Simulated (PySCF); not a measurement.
How the method moves the adiabatic energies of losing or gaining an electron of benzotrifluoride

Structure: `FC(F)(F)c1ccccc1` (C7H5F3).

All levels share the PBE0-D3(BJ)/def2-SVP structures and the PBE0-D3(BJ)/def2-SVP thermal terms; only the single-point energies (PySCF) change. Values are adiabatic energies of losing or gaining an electron (0 K, eV).

Measured (NIST Chemistry WebBook): adiabatic ionisation energy 9.69 eV.

```jsonl
{"level": "BHandHLYP/ma-def2-SVP (grid 3, damp 0.5)", "ionisation energy to the radical cation": "9.44", "time": "2.7 min"}
{"level": "B3LYP/def2-TZVP", "ionisation energy to the radical cation": "9.48", "time": "5.3 min"}
{"level": "ωB97X-D3(BJ)/ma-def2-SVP", "ionisation energy to the radical cation": "9.68", "time": "–"}
```

Times are wall times for all single points of a level on 1 thread of Arm Neoverse V2, a shared host; the dash marks the run that also made the structures.

The spread: 0.25 eV, from 9.44 to 9.68.

Known limits: ma-def2-SVP is a small basis, whose errors can reach tens of kJ/mol.

Differences come from unrounded values, so a last digit can differ from that of the printed terms.
